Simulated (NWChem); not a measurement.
|  | SMILES | formula | geometry optimised at |
|---|---|---|---|
| A | O[Se]O | H2SeO2 | PBE0/def2-SVP |
| B | [F][Be][F] | BeF2 | PBE0/def2-SVP |
| C | BBr | BH2Br | PBE-D3(BJ)/def2-SVP |
| D | [Ge]([Cl])[NH2] | GeNH2Cl, singlet | PBE-D3(BJ)/def2-SVP |

Question: Rank by vertical ionisation energy (ΔSCF), lowest first, as NWChem gives it at PBE/aug-cc-pVDZ. Flexible species stand in one conformer each, which need not be the lowest.

Answer: A (9.01 eV), D (9.71 eV), C (10.56 eV), B (14.32 eV)
